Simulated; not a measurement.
Rg I, configuration [Rn] 5f14 6d10 7s1 (a chosen configuration; the ground configuration is not known). Method: scalar-relativistic Kohn-Sham, LDA (Slater exchange, Perdew-Wang correlation), spin-polarised, spherical densities, finite nucleus; open shells are filled with parallel spins first (spin-orbit coupling, left out, can overturn this in heavy ions); Fermi nuclear charge, rms radius 6.05 fm (estimated from 0.836 A^(1/3) + 0.57 fm); hard spherical wall at 2 bohr; computed with a radial shooting solver on a logarithmic mesh with Libxc functionals.

Normalised radial functions P(r) = r R(r), r in bohr:

r,6p down
0.0005903,0.0027
0.0007748,0.0041
0.001009,0.0061
0.001314,0.0091
0.001724,0.0137
0.002245,0.0203
0.002924,0.0298
0.003807,0.0435
0.004997,0.0632
0.006507,0.0892
0.008473,0.1226
0.01112,0.1636
0.01448,0.2046
0.01886,0.2355
0.02475,0.2367
0.03223,0.1830
0.04197,0.0581
0.05465,-0.1232
0.07173,-0.2907
0.0934,-0.3059
0.1216,-0.0871
0.1596,0.2790
0.2079,0.4441
0.2707,0.1524
0.3553,-0.4216
0.4626,-0.6236
0.6024,-0.1287
0.7844,0.6786
1.03,1.1535
1.341,1.0169
1.746,0.4265

6p down: eigenvalue 6.354 eV, 4 radial nodes at r = 0.0459, 0.130, 0.292, 0.629 bohr, <r> = 1.12 bohr, 90 % of the charge inside 1.52 bohr.

The run behind this took 0.43 s (wall time) on one thread (processor not recorded).
